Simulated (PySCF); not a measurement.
# Checking a proposed structure

A compound C$_{7}$H$_{8}$N$_{2}$ gives the data below (simulated from a calculation) and was assigned the structure `C#Cc1c(C)cnn1C`.

13C{1H} NMR (computed): δ 151.0 (C), 133.5 (CH), 113.2 (CH), 84.7 (C), 80.6 (CH), 43.2 (CH2), 15.9 (CH3).

1H NMR (400 MHz, computed): δ 7.59 (m, 1H), 6.37 (m, 1H), 4.97 (d, 2H), 2.44 (s, 3H), 1.83 (t, 1H).

- σ from GIAO-PBE0/pcSseg-1
- structure optimised with GFN2-xTB
- code: PySCF 2.14
- fast rotation and ring inversion assumed for equivalent nuclei, no solvent, one conformer, no relativistic terms

References, each an isolated molecule treated in the same way: TMS for 1H, 13C.

Problem. Compare with the shifts computed for the proposed structure, pairing carbons in order of shift.

Solution. Mapped SMILES: `[CH:1]#[C:2][c:3]1[c:4]([CH3:5])[cH:6][n:7][n:8]1[CH3:9]`. Each H is labelled by its parent atom.

| atom | computed for proposal | given list | difference |
| --- | --- | --- | --- |
| C6 | 141.3 | 151.0 | -9.7 |
| C4 | 131.6 | 133.5 | -1.9 |
| C3 | 126.0 | 113.2 | +12.8 |
| C1 | 97.8 | 84.7 | +13.1 |
| C2 | 77.8 | 80.6 | -2.8 |
| C9 | 39.2 | 43.2 | -4.0 |
| C5 | 11.4 | 15.9 | -4.5 |

The rms difference is 8.3 ppm and the largest +13.1 ppm at C1 (terminal alkyne carbon). The carbon types in order of shift don't match either: CH, C, C, CH, C, CH3, CH3 for the proposal against C, CH, CH, C, CH, CH2, CH3 in the data. The proposal doesn't fit.

Problem. Which isomer fits?

Solution. `C#CCn1ccc(C)n1`.

Carbon types of the structure: 2 × C, 3 × CH, 1 × CH2, 1 × CH3, which accounts for all hydrogens. δC 151.0: substituted aromatic carbon next to a ring nitrogen. δC 113.2: aromatic CH. δC 84.7: alkyne carbon; the triple bond shields along its axis, which puts it between sp3 and sp2 carbons. δC 80.6: terminal alkyne carbon; sp carbons lie upfield of alkene carbons because the cylindrical π system leaves one tensor component strongly shielded.

Other isomers checked: C#Cc1ncn(C)c1C (rms 8.6 ppm).

This is the structure that produced the data.

Shifts are as computed. Against solution values, carbons near 30 ppm lie about +3 ppm off and those near 130 ppm about +5 ppm. Of 1211 compounds with measured shifts, 218 miss one by over three times the rms of a fit or turn the order of signals round; such compounds aren't used in these exercises. Multiplicities follow the n + 1 count of equivalent neighbours, as no J values were calculated; m marks all less simple cases, F and P coupling included.

Time and hardware: 3 timed runs behind this (PBE0/pcSseg-1 NMR shielding; inputs of 17 atoms) needed 29 to 78 s of wall time each, on one thread of Arm Neoverse V1 or Arm Neoverse V2 (where recorded). Some hosts were shared, so the times are rough.
